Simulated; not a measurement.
C2H6OSSi (`C=C(O)S[SiH3]`). Charge 0, multiplicity 1.

Cartesian coordinates in Å:
```
C -1.4458 0.8177 0.6993
C -0.9521 0.3764 -0.4521
O -1.6642 -0.4320 -1.2695
S 0.6682 0.8173 -1.0535
Si 1.7558 -0.5059 0.2324
H -2.4356 0.5144 1.0169
H -0.8726 1.4885 1.3203
H -1.1072 -0.6827 -2.0131
H 1.1945 -1.8760 0.1389
H 3.1578 -0.4837 -0.2565
H 1.7012 -0.0340 1.6371
```

Task: What are the harmonic wavenumbers in cm⁻¹ at PBE0-D4/def2-TZVP (finite differences of forces, unscaled)? (Best estimate.)

Result: the program gave: 28, 115, 155, 325, 364, 418, 498, 546, 620, 646, 676, 734, 856, 912, 930, 949, 984, 1185, 1299, 1417, 1719, 2229, 2243, 2244, 3186, 3294, 3843.

Task: Is this a minimum?

Result: Yes, all 27 modes are real.

Task: Give the ideal-gas thermochemistry at 298.15 K and 1 bar (rigid rotor, harmonic oscillator; point group C1, symmetry number 1).

Result: Zero-point energy 193.9 kJ/mol; H(298) − E = 215.5 kJ/mol; entropy 357.8 J/(mol·K), of which translation 167.0, rotation 113.9, vibration 76.9; G(298) − E = 108.8 kJ/mol. Modes under 100 cm⁻¹ are hindered rotations or soft bends, so the harmonic entropy is rough.

Task: And at 400, 500, 600, 800 and 1000 K?

Result: 
| T (K) | H − E (kJ/mol) | S (J/mol/K) | G − E (kJ/mol) |
| --- | --- | --- | --- |
| 400 | 228.3 | 394.7 | 70.5 |
| 500 | 243.0 | 427.3 | 29.3 |
| 600 | 259.2 | 456.8 | -14.9 |
| 800 | 295.2 | 508.5 | -111.6 |
| 1000 | 334.8 | 552.5 | -217.8 |

Task: Rotational constants (cm⁻¹)?

Result: 0.1664, 0.06761, 0.06282.

Wall-clock times of runs on this molecule (11 atoms): PBE0-D4/def2-TZVP relaxation, 46 s; PBE0-D4/def2-TZVP vibrational analysis, 2.4 min. They ran on 4 threads of Arm Neoverse V2. The hosts were shared with other jobs. The program was a development build.
